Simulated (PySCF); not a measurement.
NMR data simulated for an unnamed compound:

1H NMR (400 MHz, computed): δ 4.97 (m, 1H), 2.85 (s, 3H), 1.98 (m, 1H), 1.77 (m, 2H), 1.12 (d, 3H), 0.91 (m, 2H), 0.31 (br s, 1H).

13C{1H} NMR (computed): δ 33.1 (CH3), 30.8 (CH2), 29.5 (CH3), 24.1 (CH).

[PySCF 2.14.0 with density-fitted response routines: PBE0/pcSseg-1 with gauge-including orbitals; GFN2-xTB structure; equivalent nuclei averaged; a single conformation; gas phase; relativity neglected]

References, each an isolated molecule treated in the same way: 1H (31.72 ppm), 13C (186.93 ppm) vs TMS.

Which of these does the molecule contain: an NH or NH2 group, a three-membered ring, a Si–H bond, an N-methyl group, a C≡C triple bond, a CH3CH2 unit?

Answers


- An NH or NH2 group: yes (δH 0.31 (br s)).
- A three-membered ring: no.
- A Si–H bond: yes (δH 4.97 (m)).
- An N-methyl group: yes (δC 33.1; δH 2.85 (s)).
- A C≡C triple bond: no.
- A CH3CH2 unit: no.

The data belong to `CN[Si@H]1C[C@@H](C)C1`, C5H13NSi; they needn't prove each group on their own.

Carbon signals by region: 4 below 50 ppm.

The OH or NH signal is concentration- and solvent-dependent in practice; the value given is the gas-phase one. Shifts are as computed. Against solution values, carbons near 30 ppm lie about +3 ppm off and those near 130 ppm about +5 ppm. Of 1211 compounds with measured shifts, 218 miss one by over three times the rms of a fit or turn the order of signals round; such compounds aren't used in these exercises. Multiplicities follow the n + 1 count of equivalent neighbours, as no J values were calculated; m marks all less simple cases, F and P coupling included.

Time and hardware: the PBE0/pcSseg-1 NMR shielding run behind this (20 atoms in its input) needed 1.8 min (wall time) on one thread of Intel Xeon at 2.5 GHz, with a peak memory of 0.85 GiB. The host was shared with other jobs.
